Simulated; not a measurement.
Reactions of CH₃F₂Ga (`[CH3][Ga]([F])[F]`).

Program: an electronic-structure code. Geometries: PBE0-D4/def2-TZVP. ΔE: electronic, gas phase. CCSD(T)/CBS adds triple-zeta CCSD(T) − MP2 to the extrapolated MP2 energy (def2 sets, frozen cores). This one scheme is used for every species. DFT in def2-TZVPP. def2 core potentials past Kr. For Ga, I, Se outer-core shells are correlated without core-valence functions, which leaves a few kJ/mol of doubt a bond. Scalar relativity is left out up to krypton. Each species was taken in one conformer, which may not be the lowest.

```tsv
reaction	CCSD(T)/CBS(def2) (eV)
`[CH3][Ga]([F])[F]` + `B[SeH]` → `[CH3][Ga]([F])[SeH]` + `BF`	-0.70
`[CH3][Ga]([F])[F]` + H₂ → `[CH3][GaH][F]` + H–F	0.74
`[CH3][Ga]([F])[F]` + `C[SeH]` → `C[Se][Ga]([F])[F]` + CH₄	?
`[CH3][Ga]([F])[F]` + `CNB(F)[SiH3]` → `[CH3][Ga]([F])[SiH3]` + `CNB(F)F`	-0.89
`[CH3][Ga]([F])[F]` + `O[SiH3]` → `[F][Ga]([F])[O][SiH3]` + CH₄	-0.54
`[CH3][Ga]([F])[F]` + CH₃OH → `C[O][Ga]([CH3])[F]` + H–F	?
`[CH3][Ga]([F])[F]` + `[CH3][Al]([OH])[F]` → `C[CH2][Al]([OH])[F]` + `[F][GaH][F]`	0.70
`[CH3][Ga]([F])[F]` + `C#N` → `N#[C][Ga]([F])[F]` + CH₄	-0.16
`[CH3][Ga]([F])[F]` + HI → `[CH3][Ga]([F])[I]` + H–F	-0.51
`[CH3][Ga]([F])[F]` + H₂Se → `[CH3][Ga]([F])[SeH]` + H–F	?
```

Problem. Fill in the missing values. (An estimate is asked.)

Solution. The calculation gave: `[CH3][Ga]([F])[F]` + `C[SeH]` → `C[Se][Ga]([F])[F]` + CH₄: -1.00 eV; `[CH3][Ga]([F])[F]` + CH₃OH → `C[O][Ga]([CH3])[F]` + H–F: +0.32 eV; `[CH3][Ga]([F])[F]` + H₂Se → `[CH3][Ga]([F])[SeH]` + H–F: -0.24 eV.

Largest T1 diagnostic: 0.015, for `N#[C][Ga]([F])[F]`.

Wall times of runs on species here (2 to 12 atoms): PBE0-D4/def2-TZVPP single point (25 runs), 0.05 to 6 s each on 2 to 4 threads; PBE0-D4/def2-TZVP vibrational analysis (24 runs), 0.15 s to 3 min each on 2 to 4 threads, plus one NVIDIA H100 GPU for 3 of the runs. They ran on various AMD EPYC and Arm Neoverse processors (where recorded). Some hosts and some GPUs were shared with other jobs. The program was a development build.
